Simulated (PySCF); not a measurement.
# Core-level binding energies of `CN(C)[Si@H]1CCC[SiH2]1`

Compound: C₅H₁₅NSi₂.
Cartesian coordinates in Å at the PBE0-D3(BJ)/def2-SVP level; atoms count from 1:
```xyz
23
C5H15NSi2 angstrom
C     -2.843   -1.282    0.743
N     -2.103   -0.344   -0.064
C     -2.877    0.247   -1.125
Si    -0.722    0.484    0.609
C      0.488   -0.730    1.435
C      1.922   -0.236    1.185
C      2.195    0.020   -0.305
Si     0.842    1.183   -0.988
H     -2.189   -1.761    1.487
H     -3.688   -0.814    1.291
H     -3.268   -2.087    0.115
H     -3.293   -0.535   -1.788
H     -2.248    0.902   -1.747
H     -3.732    0.853   -0.759
H     -1.085    1.567    1.595
H      0.345   -1.715    0.957
H      0.295   -0.859    2.512
H      2.089    0.700    1.751
H      2.652   -0.959    1.589
H      3.207    0.423   -0.466
H      2.138   -0.930   -0.864
H      1.252    2.620   -0.878
H      0.506    0.900   -2.419
```

Computed, not measured: delta-SCF UKS SCAN, pcX-2 on the ionised atom, pcseg-1 elsewhere, spin-free X2C (PySCF 2.14.0). Binding energies are ΔSCF values: E(core-ionised, relaxed orbitals) − E(ground state) at a fixed geometry, referred to the vacuum level.

Problem. List the computed XPS lines with their assignment.

Solution. 
```csv
atom(s),environment,level,binding energy (eV),2p1/2 (eV),above the level's lowest (eV),count
Si8,SiH2 silicon,Si 2p3/2,105.80,106.42,0.00,1
Si4,SiH silicon,Si 2p3/2,105.86,106.48,+0.06,1
C5,sp3 carbon bound to silicon,C 1s,289.72,–,0.00,1
C7,sp3 carbon bound to silicon,C 1s,289.83,–,+0.11,1
C6,ring CH2 carbon,C 1s,290.48,–,+0.76,1
C1/C3,N-methyl carbon,C 1s,291.30,–,+1.58,2
N2,silicon-bound nitrogen,N 1s,403.98,–,0.00,1
Si8,SiH2 silicon,Si 1s,1845.48,–,0.00,1
Si4,SiH silicon,Si 1s,1845.67,–,+0.19,1
```

The listed C 1s values span 1.58 eV, from C5 (bonded to C, 2 H and Si) to C1/C3 (bonded to N and 3 H). The widest gap between neighbouring values is 0.82 eV, between 290.48 and 291.30 eV. Summing the Pauling electronegativity differences to the bonded atoms, each weighted by its formal bond order, gives -1.35 for the lowest site and -0.56 for the highest; no listed site has a larger sum than the highest.

The 2 Si 1s values lie within 0.19 eV of each other; Gaussian lines of 0.5 eV full width would blend them into one maximum.

The 2 Si 2p3/2 values lie within 0.06 eV of each other.

Problem. Which photon energy gives electrons from C 1s of C5 a kinetic energy of 20 eV, and what is their de Broglie wavelength?

Solution. hν = 289.72 + 20 = 309.72 eV, recoil neglected; λ = 12.264 Å/√(E/eV) = 2.74 Å.

Topologically equivalent atoms share the value of their first member; where this conformer doesn't relate them by symmetry, their own values could differ. The 2p values aren't plain energy differences: one relaxed spin-free 2p hole is combined with a matrix within the shell (ground-state 2p orbital-energy differences and spin–orbit coupling). 2p3/2, the mean of its two sublevels, lies a third of the splitting below the shell's mean and 2p1/2 two thirds above it; the statistical areas are 2:1. 2p1/2 minus 2p3/2 (ligand field included): Si 0.62 eV. One conformer (not necessarily the lowest) at the PBE0-D3(BJ)/def2-SVP geometry, without solvent, vibrations or thermal averaging.

Hardware: an Arm Neoverse V1 with one thread, no GPU, on a shared host. Cost: 3.8 min, 0.86 GiB resident at most.
